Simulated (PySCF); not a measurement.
# Core levels of SMILES C=[CH][GeH2][BH2], C$_{2}$H$_{7}$BGe

Numbering as in the mapped SMILES `[BH2:1][GeH2:2][CH:3]=[CH2:4]`; H(Xn) means a hydrogen on atom n. Ha(C4) is cis to Ge2; Hb(C4) is trans to Ge2.

Calculated values (PySCF 2.14 with density-fitted X2C routines): core levels, PBE0/pcJ-1 (dyall-v2z on Ge), no solvent, Gaussian nuclear model, structure from PBE0-D3(BJ)/def2-SVP.

Spinor energies are not binding energies: they lack relaxation and carry the functional's self-interaction error, while the splittings of deep shells compare well with spectra.

(1) List the spinor energies −ε of Ge2 between 25 eV and 9 keV with their spin–orbit splittings (two-component X2C with spin–orbit coupling (screened-nuclear two-electron part)).

(2) What binding energies does ΔSCF with one localised hole give?

## Answers

(1) 
```json
{"shell": "2s", "−ε (eV)": "1390.5", "splitting (eV)": ""}
{"shell": "2p1/2", "−ε (eV)": "1235.2", "splitting (eV)": "31.76"}
{"shell": "2p3/2", "−ε (eV)": "1203.4", "splitting (eV)": ""}
{"shell": "3s", "−ε (eV)": "175.91", "splitting (eV)": ""}
{"shell": "3p1/2", "−ε (eV)": "124.31", "splitting (eV)": "4.34"}
{"shell": "3p3/2", "−ε (eV)": "119.96", "splitting (eV)": ""}
{"shell": "3d3/2", "−ε (eV)": "32.53", "splitting (eV)": "0.59"}
{"shell": "3d5/2", "−ε (eV)": "31.94", "splitting (eV)": ""}
```

(2) 
| atom | line | binding energy (eV) | −ε less binding energy (eV) | partner line (eV) |
| --- | --- | --- | --- | --- |
| Ge2 | 2p3/2 | 1220.12 | -16.73 | 2p1/2 1251.88 |

−ε falls short of the binding energy where the functional's self-interaction lifts the orbital by more than relaxation lowers the ion. The partner line adds the orbital splitting. Absolute values are off by a few eV, shifts between compounds are better.

The PySCF run behind this (11 atoms in its input) took 67 s on one thread of Arm Neoverse V1, with a peak memory of 1.1 GiB. The host was shared, so the time is rough.
